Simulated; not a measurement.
Conformers of `C[CH2][In]([NH2])[SH]`, each relaxed with PBE0-D4/def2-TZVP. CBS adds the triple-zeta coupled-cluster correction to the MP2 limit.

Elements past krypton have def2 core potentials. Outer-core shells of In are correlated without core-valence functions. Spin–orbit coupling is left out.

Not all of them had a frequency check.

Conformer A:

Cartesian coordinates in Å:
```
C -0.234 -0.266 -2.200
C -0.889 -0.557 -0.857
In 0.234 0.189 0.819
N -0.130 -0.107 2.783
S 2.287 1.363 0.391
H 0.759 -0.715 -2.274
H -0.114 0.806 -2.371
H -0.833 -0.662 -3.027
H -1.017 -1.631 -0.701
H -1.888 -0.116 -0.799
H -1.068 -0.321 3.086
H 0.317 0.493 3.459
H 2.574 1.526 1.693
```

Conformer B:

Cartesian coordinates in Å:
```
C -1.718 -1.098 -0.088
C -0.927 0.000 -0.783
In 0.935 0.473 0.190
N 2.372 1.728 -0.463
S 1.605 -0.677 2.190
H -2.654 -1.309 -0.614
H -1.979 -0.826 0.938
H -1.157 -2.035 -0.040
H -0.683 -0.276 -1.812
H -1.503 0.927 -0.841
H 3.087 2.030 0.181
H 2.137 2.480 -1.092
H 0.485 -1.418 2.235
```

(1) Which is lowest in electronic energy at CCSD(T)/CBS (frozen core, def2 sets), and by how much? (Best estimate.)

(2) Give the energies relative to B (kJ/mol) with B3LYP-D4/def2-TZVPP, r2SCAN/def2-TZVPP, PBE0/def2-TZVPP, SCS-MP2/def2-TZVPP, MP2/def2-QZVPP, SCS-MP2/def2-QZVPP, HF/CBS(def2). (Estimate.)

Answers

(1) Computed: B; A lies 0.9 kJ/mol higher. Gaps under about 2 kJ/mol don't settle the order.

(2) Computed: 
| level | A |
| --- | --- |
| B3LYP-D4/def2-TZVPP | 0.6 |
| r2SCAN/def2-TZVPP | 0.7 |
| PBE0/def2-TZVPP | 0.6 |
| SCS-MP2/def2-TZVPP | 0.6 |
| MP2/def2-QZVPP | 0.9 |
| SCS-MP2/def2-QZVPP | 0.7 |
| HF/CBS(def2) | 0.1 |

B3LYP here is the variant with VWN-RPA as its local correlation; programs differ in this.

Wall-clock times of runs on species here (13 atoms): PBE0-D4/def2-TZVPP single point (2 runs), 1.8 to 4.2 s each; B3LYP-D4/def2-TZVPP single point (2 runs), 2.4 to 6 s each; MP2/def2-QZVPP single point (2 runs), 3.6 to 7 s each; CCSD(T)/def2-TZVPP single point (2 runs), 4.5 to 11 s each; PBE0-D4/def2-TZVP relaxation (2 runs), 22 to 70 s each. They ran on one NVIDIA H100 GPU, with 2 threads of AMD EPYC 7R13. The hosts and some GPUs were shared, so the times are rough. The program was a development build.
